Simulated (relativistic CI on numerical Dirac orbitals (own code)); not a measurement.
Forbidden lines of No77+

Calculated at this level of theory: Dirac-Coulomb-Breit CI, orbitals from a KLI potential per configuration, QED by a radiative potential, unscaled Slater integrals (own radial code, finite nucleus).

CI space (outside the closed core [Ne]): 3s2.3p6.3d7, 3s2.3p5.3d8, 3s2.3p4.3d9, 3s.3p6.3d8, 3p6.3d9, 3s.3p5.3d9, 3s2.3p6.3d6.4s, 3s2.3p6.3d6.4p, 3s2.3p4.3d8.4s, 3s2.3p6.3d6.4d, 3s2.3p5.3d7.4s, 3s2.3p6.3d6.4f, 3s2.3p4.3d8.4p, 3s2.3p4.3d8.4d, 3s2.3p6.3d5.4s2, 3s2.3p5.3d7.4p, 3s.3p5.3d8.4s, 3s2.3p6.3d5.4s.4p, 3s2.3p5.3d7.4d, 3s.3p5.3d8.4p, 3s2.3p5.3d7.4f, 3s2.3p6.3d5.4s.4d, 3s2.3p6.3d6.5s, 3s.3p6.3d7.4s, 3s2.3p5.3d6.4s2, 3s.3p5.3d8.4d, 3s2.3p6.3d6.5p, 3s2.3p6.3d6.5d, 3p6.3d8.4s, 3s2.3p6.3d6.5f, 3s.3p6.3d7.4p, 3p6.3d8.4p, 3s.3p6.3d6.4s2, 3s2.3p5.3d7.5s. Levels of other configurations are missing.

```
λ vac (nm)                    Lower                         Upper  Type   A (s⁻¹)  log gf
   0.31898   3s2.3p6.3d7 4F_9/2 [1]  3s2.3p6.3d6.4s 4G_11/2 [130]    E2  2.98e+10   -3.26
   0.31902   3s2.3p6.3d7 4F_9/2 [1]  3s2.3p6.3d6.4s 4H_13/2 [129]    E2  6.43e+10   -2.86
   0.31931   3s2.3p6.3d7 4F_9/2 [1]   3s2.3p6.3d6.4s 4D_5/2 [128]    E2  4.67e+10   -3.37
   0.31935   3s2.3p6.3d7 4F_9/2 [1]   3s2.3p6.3d6.4s 4D_7/2 [127]    E2  4.90e+10   -3.22
   0.31982   3s2.3p6.3d7 4F_9/2 [1]   3s2.3p6.3d6.4s 6D_9/2 [125]    E2  2.96e+10   -3.34
   0.34599   3s2.3p6.3d7 4F_9/2 [1]   3s2.3p6.3d6.4s 4P_5/2 [101]    E2  7.36e+10   -3.10
   0.34604   3s2.3p6.3d7 2D_5/2 [3]   3s2.3p6.3d6.4s 4P_1/2 [104]    E2  1.36e+11   -3.31
   0.34670   3s2.3p6.3d7 4F_7/2 [4]   3s2.3p6.3d6.4s 6D_3/2 [131]    E2  6.71e+10   -3.32
   0.34690   3s2.3p6.3d7 4F_9/2 [1]   3s2.3p6.3d6.4s 2F_7/2 [100]    E2  1.12e+11   -2.79
   0.34713   3s2.3p6.3d7 4F_7/2 [4]   3s2.3p6.3d6.4s 4D_5/2 [128]    E2  7.27e+10   -3.10
   0.34718   3s2.3p6.3d7 4F_7/2 [4]   3s2.3p6.3d6.4s 4D_7/2 [127]    E2  7.64e+10   -2.96
   0.34742   3s2.3p6.3d7 4F_9/2 [1]    3s2.3p6.3d6.4s 4F_9/2 [99]    E2  7.09e+10   -2.89
   0.34751   3s2.3p6.3d7 4F_9/2 [5]  3s2.3p6.3d6.4s 4G_11/2 [130]    E2  3.82e+10   -3.08
   0.34775   3s2.3p6.3d7 2P_3/2 [2]   3s2.3p6.3d6.4s 2D_3/2 [102]    E2  1.22e+11   -3.05
   0.34794   3s2.3p6.3d7 4F_9/2 [5]   3s2.3p6.3d6.4s 4D_7/2 [127]    E2  3.37e+10   -3.31
   0.34870  3s2.3p6.3d7 2H_11/2 [7]  3s2.3p6.3d6.4s 4H_13/2 [129]    E2  3.51e+10   -3.05
   0.34878   3s2.3p6.3d7 4P_3/2 [6]   3s2.3p6.3d6.4s 4D_7/2 [127]    E2  3.97e+10   -3.24
   0.34897   3s2.3p6.3d7 2P_3/2 [2]   3s2.3p6.3d6.4s 2F_7/2 [100]    E2  2.85e+10   -3.38
   0.34900   3s2.3p6.3d7 2D_5/2 [3]   3s2.3p6.3d6.4s 2D_3/2 [102]    E2  5.70e+10   -3.38
   0.35023   3s2.3p6.3d7 2D_5/2 [3]   3s2.3p6.3d6.4s 2F_7/2 [100]    E2  6.63e+10   -3.01
```

Terms are leading LS components. Brackets give the number of a level in order of energy, since labels repeat. The list gives strong lines, with weight on those to low levels, among the lowest 400 of 9870 levels, so that lines to higher ones, which can be the strongest, are missing. Levels whose partners in the same complex of configurations lie outside the list can be far off, and so can their lines. Rates are taken at the computed energies, electric ones in the length gauge.

At this charge energies of transitions that change n are usually good to better than 1 %, and those within a shell (Δn = 0) to a few per cent.

LS names give the leading component of a level, which can be under half, so a name can repeat, a term be missing and a line seem to break the LS rules.

The calculation behind this took 11 s (wall time) on one thread (processor not recorded).
